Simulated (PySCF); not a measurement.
**How methods differ on the ionisation energy of Rn**

Rn [Rn] → Rn⁺ [Xe] 4f14 5d10 6s2 6p5 [6p1/2^2 6p3/2^3, M_J = 3/2], as a difference of total energies. Computed with PySCF 2.14 in x2c-TZVPall-2c with one added diffuse shell each of s, p, d, f type (12s12p10d4f, 126 functions), with the two-component X2C-1e Hamiltonian. Correlated levels: [Kr] 4d10 4f14 frozen; the 24 highest virtual spinors dropped. "Screened" scales the spin-orbit matrix elements by Boettger's factors to mimic the two-electron term; Breit and QED terms are absent.

| method | ionisation energy (eV) |
| --- | --- |
| GHF (spin-free) | 10.853 |
| GMP2 (spin-free) | 11.653 |
| GHF (screened spin-orbit) | 9.770 |
| GMP2 (screened spin-orbit) | 10.611 |

The spin-free rows lack the spin-orbit shift.

Errors of the correlated levels include the incompleteness of this basis and the frozen core.

**Question.** Which method comes closest to the reference value, and which is furthest?

**Answer.** The reference is 10.748 eV (measured; NIST Atomic Spectra Database, ionization energies). Closest: GHF (spin-free) (error 0.105 eV); furthest: GHF (screened spin-orbit) (error -0.978 eV).
